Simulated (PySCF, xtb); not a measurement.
1-fluoro-1-methoxyethene (C₃H₅FO), SMILES C=C(F)OC.

GFN2-xTB run with xtb 6.7.1 at its own geometry gives an orbital gap of 5.19 eV and a dipole moment of 1.18 D.

Geometry optimised at r2SCAN-D4/def2-SVP. The geometry has at least one imaginary mode, so it is a saddle point at that level. Other conformers were not sampled.

### Question
What does PBE/def2-TZVP (PySCF) give? (Estimate from the structure and the level; the computed values follow.)

### Answer
gap 5.30 eV (levels -5.33 and -0.03 eV), dipole 1.56 D.
